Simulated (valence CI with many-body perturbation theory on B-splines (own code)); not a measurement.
# Hyperfine factors and g values of At¹⁴⁺

Computed by relativistic CI+MBPT: three valence electrons over a frozen Dirac-Fock core [Xe] 4f14, a basis of 7 s, 7 p, 8 d, 6 f, 4 g, 1 h functions for each j, with the one-electron correlation potential Σ1 (screened to all orders), the two-electron term Σ2, the three-electron term Σ3, Breit, model QED; selected single and double excitations, second order for the rest, scaled by the run's own slope (own B-spline code, finite nucleus).

No measured spectrum was set against this ion. As an estimate, terms of the open shell hold to 2 to 4 % of their energy, and close levels can change places. Excitations out of the core, of the other parity, are not computed and may begin above about 58.9 eV (a cautious bound); beyond it only levels of the ground parity were kept, without lifetimes.

A/g_I is the dipole constant over the nuclear g factor μ/I (μ in nuclear magnetons, uniformly magnetised nucleus), B/Q the quadrupole constant per barn. Both hold the static response of the core; the bare values leave it out. Large factors of s and p1/2 electrons are usually good to 5 to 10 %; those of open d and f shells near neutrality can be off by tens of per cent, and small factors of p3/2, d and f electrons come from cancelling terms and can be off by a factor of two or in sign, in half-filled shells by more. B is blank for J = 1/2, where it vanishes, and for nearly pure S terms. Energies count from the lowest level.

Levels are named by their leading jj configuration (3d3/2^4 stands for four electrons in 3d with j = 3/2), which in mixed levels can hold well under half, so a name can repeat and another be missing. Letters in brackets count levels of one name in rising energy.

```csv
Level,E (cm⁻¹),g,A/g_I (MHz),A/g_I bare,B/Q (MHz/b),B/Q bare
(5d3/2^3) J=3/2,0,0.627,7880,6730,-4180,-3760
(5d3/2^2 5d5/2) J=5/2 [a],31695,1.048,3520,3770,-2410,-2210
(5d3/2^2 5d5/2) J=3/2,41674,1.261,1900,2980,-1480,-1330
(5d3/2^2 5d5/2) J=7/2,44459,1.092,3430,3900,660,487
(5d3/2^2 5d5/2) J=9/2,47226,1.079,3720,4170,4330,3710
(5d3/2^2 5d5/2) J=1/2,48040,1.932,-6280,-3260,,
(5d3/2^2 5d5/2) J=5/2 [b],72659,1.418,220,1810,5890,5160
(5d3/2 5d5/2^2) J=7/2 [a],77836,1.063,3080,3300,403,366
(5d3/2 5d5/2^2) J=9/2,82567,1.139,2650,3210,1730,1460
(5d3/2 5d5/2^2) J=3/2 [a],89381,1.153,2840,3520,-4720,-4200
(5d3/2 5d5/2^2) J=1/2,92845,1.403,-2170,-1180,,
(5d3/2 5d5/2^2) J=11/2,96577,1.090,3220,3630,10100,8990
(5d3/2 5d5/2^2) J=5/2 [a],99275,1.158,1360,1760,6970,6230
(5d3/2 5d5/2^2) J=5/2 [b],105250,1.099,3300,3760,-2000,-1800
(5d3/2 5d5/2^2) J=7/2 [b],109050,1.111,3170,3690,2270,2070
(5d5/2^3) J=9/2,127130,1.133,2240,2680,1500,1360
(5d3/2 5d5/2^2) J=3/2 [b],127930,1.089,3970,4530,3530,3160
(5d5/2^3) J=3/2,150730,0.931,4460,4260,3260,2930
(5d5/2^3) J=5/2,162390,1.159,2110,2670,1540,1410
(5d3/2^2 6s) J=3/2,532080,0.477,-31200,-29000,597,546
(5d3/2^2 6s) J=5/2,537080,1.024,43500,40500,429,395
(5d3/2^2 6s) J=1/2,562760,2.262,190000,177000,,
(5d3/2 5d5/2 6s) J=7/2 [a],573070,1.224,29500,27900,1960,1670
(5d3/2 5d5/2 6s) J=5/2 [a],577330,0.990,-17900,-16000,1740,1480
(5d3/2 5d5/2 6s) J=3/2 [a],588190,1.508,20900,20400,3550,3110
(5d3/2 5d5/2 6s) J=5/2 [b],588480,1.311,37100,35000,-2490,-2300
(5d3/2 5d5/2 6s) J=9/2,589880,1.232,25100,24000,8280,7300
(5d3/2 5d5/2 6s) J=3/2 [b],595090,1.160,7140,7230,-2870,-2590
(5d3/2 5d5/2 6s) J=7/2 [b],596020,0.989,-16400,-14500,9120,8120
(5d3/2 5d5/2 6s) J=1/2,599560,1.107,-59000,-54100,,
(5d5/2^2 6s) J=9/2,625330,1.211,24500,23200,8300,7410
(5d5/2^2 6s) J=7/2,631780,1.054,-19000,-17000,6230,5540
(5d5/2^2 6s) J=5/2,634230,1.357,41500,39100,-3480,-3070
(5d5/2^2 6s) J=3/2,640360,1.118,-36800,-33100,-2980,-2670
(5d5/2^2 6s) J=1/2,672100,1.967,199000,184000,,
```

Time and hardware: the calculation behind this took 98 s on one thread of Intel Xeon at 2.3 GHz. The host was shared with other jobs, which can slow a run.
